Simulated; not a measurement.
The numbers below are computed, except where a source is named.
Q: Rf, 104 electrons, occupied as [Rn] 5f14 6d2 7s2. Level of theory: scalar-relativistic Kohn-Sham, PBE, spin-unpolarised, spherical densities, finite nucleus; Fermi nuclear charge, rms radius 5.95 fm (estimated from 0.836 A^(1/3) + 0.57 fm) (a radial shooting solver on a logarithmic mesh with Libxc functionals). Some entries of the table are withheld. Estimate them.

orbital,occ.,eigenvalue (hartree),<1/r> (bohr^-1)
1s,2,-5793.359,156.3
2s,2,-1138.462,36.93
2p,6,-897.1260,28.35
3s,2,-298.3356,13.40
3p,6,-233.1136,11.05
3d,10,-187.0313,10.07
4s,2,-81.29650,5.874
4p,6,-60.11047,4.963
4d,10,-42.54464,4.467
4f,14,-25.24780,4.123
5s,2,-19.24335,2.743
5p,6,-12.36599,2.302
5d,10,-6.22962,1.943
6s,2,(1),1.172
6p,6,-1.22830,(2)
5f,14,-0.64360,1.407
7s,2,-0.21437,0.3815
6d,2,-0.07900,0.4669

A: 
(1) 6s eigenvalue (hartree): -2.83511
(2) 6p <1/r> (bohr^-1): 0.8878

Time and hardware: the run behind this took 0.2 s on one thread (processor not recorded).
